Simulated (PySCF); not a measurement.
Input for PySCF:
```python
from pyscf import gto, scf, dft

mol = gto.M(
    atom='''
O     0.008380    0.001641    0.099256
H    -0.090159    1.385228   -0.715220
H    -0.013837   -0.879508   -0.384257
''',
    basis='pcseg-1',
    charge=1,
    spin=1,
    verbose=4,
)

mf = dft.UKS(mol)
mf.xc = 'b3lyp'
mf.kernel()
mf.analyze()
```

Q: What is the computed nuclear repulsion energy (B3LYP/pcseg-1 (PySCF))?

A: 7.0739 Eh

Q: What is the computed number of basis functions (B3LYP/pcseg-1)?

A: 24

The nuclear repulsion energy depends only on the nuclear charges and positions, and the number of basis functions only on the atoms and the basis set. Neither depends on the functional or on the SCF state.
